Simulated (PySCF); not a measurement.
Predicted microwave data (PBE0/pcSseg-1 in PySCF (dipole) on a GFN2-xTB geometry, gas phase) for one isomer of C9H18:

```
Rotational constants : A = 2871, B = 1021, C = 915.8 MHz
Dipole components    : |μa| = 0.03 D, |μb| = 0.04 D, |μc| = 0.04 D
Inertial defect      : -118.97 u·Å²
κ                    : -0.89
```

Question: Which candidate fits, each taken in the one conformer that was computed?
A. `[CH3:1][CH:2]1[CH2:3][CH2:4][CH2:5][CH2:6][CH2:7][CH2:8][CH2:9]1` with C1–C2–C3–C4 -61°, C2–C3–C4–C5 -64°, C3–C4–C5–C6 -46°, C4–C5–C6–C7 103° (methylcyclooctane)
B. `[CH3:1][CH2:2][CH2:3][CH:4]1[CH2:5][CH2:6][CH2:7][CH2:8][CH2:9]1` with C1–C2–C3–C4 174°, C2–C3–C4–C5 -170°, C3–C4–C5–C6 179°, C4–C5–C6–C7 58°, C5–C6–C7–C8 -57°, C6–C7–C8–C9 57°
C. `[CH3:1][CH2:2][CH2:3]/[C:4]([CH3:5])=[C:6](\[CH3:7])[CH2:8][CH3:9]` with C1–C2–C3–C4 -179°, C2–C3–C4–C5 -83°, C4–C6–C8–C9 97°
D. `[CH3:1][CH:2]([CH3:3])[CH:4]1[CH2:5][CH2:6][CH2:7][CH2:8][CH2:9]1` with C1–C2–C4–C5 -55°, C2–C4–C5–C6 -174°, C4–C5–C6–C7 -59°, C5–C6–C7–C8 57°, C6–C7–C8–C9 -56° (isopropylcyclohexane)
E. `[CH3:1][CH:2]([CH3:3])[C@@H:4]1[CH2:5][CH2:6][C@@H:7]([CH3:8])[CH2:9]1` with C1–C2–C4–C5 -57°, C2–C4–C5–C6 -160°, C4–C5–C6–C7 42°, C5–C6–C7–C8 -155°, C6–C7–C9–C4 9°

Answer: D. It is CC(C)C1CCCCC1, an asymmetric top, point group C1. The candidates at the same level (rigid rotor, commonest isotopes):

| SMILES | A (MHz) | B (MHz) | C (MHz) | μa (D) | μb (D) | μc (D) | Δ (u·Å²) | point group | rotor |
| --- | --- | --- | --- | --- | --- | --- | --- | --- | --- |
| CC(C)[C@@H]1CC[C@@H](C)C1 | 3124 | 953.3 | 779.6 | 0.03 | 0.05 | 0.10 | -43.72 | C1 | asymmetric top |
| CC1CCCCCCC1 | 2127 | 1420 | 1023 | 0.05 | 0.04 | 0.07 | -99.35 | C1 | asymmetric top |
| CC(C)C1CCCCC1 | 2871 | 1021 | 915.8 | 0.03 | 0.04 | 0.04 | -118.97 | C1 | asymmetric top |
| CCC/C(C)=C(\C)CC | 2507 | 841.2 | 750.1 | 0.00 | 0.01 | 0.08 | -128.60 | C1 | asymmetric top |
| CCCC1CCCCC1 | 3773 | 778.5 | 685.0 | 0.04 | 0.06 | 0.06 | -45.29 | C1 | near-prolate asymmetric top |

`CCCC1CCCCC1` has A 31 % too high; `CCC/C(C)=C(\C)CC` has C 18 % too low; `CC(C)[C@@H]1CC[C@@H](C)C1` has C 15 % too low; `CC1CCCCCCC1` has B 39 % too high. No structure here is proved a minimum.

Cost: 5 timed runs behind this (PBE0/pcSseg-1 NMR shielding; inputs of 27 atoms) took 49 to 93 s of wall time each (median 78 s), on one thread of Arm Neoverse N1 or Arm Neoverse V1 (where recorded). Some hosts were shared with other jobs.
